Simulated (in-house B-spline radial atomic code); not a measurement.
The californium ion Cf³⁺ is squeezed into an impenetrable sphere of radius R (the orbitals vanish at R). Level of theory: Dirac-Hartree-Fock, average of configuration, Fermi nucleus of rms radius 5.84348 fm; calculated with a B-spline radial code for spherical atoms.

Energies in eV above the free ion in [Rn] 5f9:

| R (bohr) | highest level (eV) | [Rn] 5f9 | [Xe] 4f14 5d10 5f9 6s2 6p5 6d1 | [Xe] 4f14 5d10 5f9 6s2 6p5 6f1 |
| --- | --- | --- | --- | --- |
| 8.99 | -39.4 | 0 | 30.01 | 45.13 |
| 5.83 | -39.4 | 0.004241 | 30.08 | 47.9 |
| 4.91 | -39.3 | 0.0659 | 30.43 | 51.44 |
| 4.38 | -39.2 | 0.3111 | 31.16 | 55.4 |
| 3.69 | -38.2 | 2.252 | 34.72 | 65.84 |
| 3.06 | -34.8 | 13.28 | 49.58 | 91.73 |
| 2.71 | -30.1 | 35.56 | 76.2 | 127.9 |
| 2.37 | -21.2 | 93.68 | 141.7 | 206.4 |
| 1.74 | 47.3 | 625.3 | 705.6 | 808.3 |
| 1.39 | 217 | 2056 | 2174 | 2304 |

Does [Xe] 4f14 5d10 5f9 6s2 6p5 6d1 fall below [Rn] 5f9 under compression?

No, it stays above over the whole range.

Does [Xe] 4f14 5d10 5f9 6s2 6p5 6f1 fall below [Rn] 5f9 under compression?

No, it stays above over the whole range.

The highest level is first positive in the row R = 1.74 bohr, pushed up by confinement above the zero of the free ion's potential. Each configuration is held fixed and needn't be the lowest in the sphere.

Time and hardware: 31 timed runs behind this needed 1.1 to 1.9 s of wall time each (median 1.5 s), on one thread (processor not recorded).
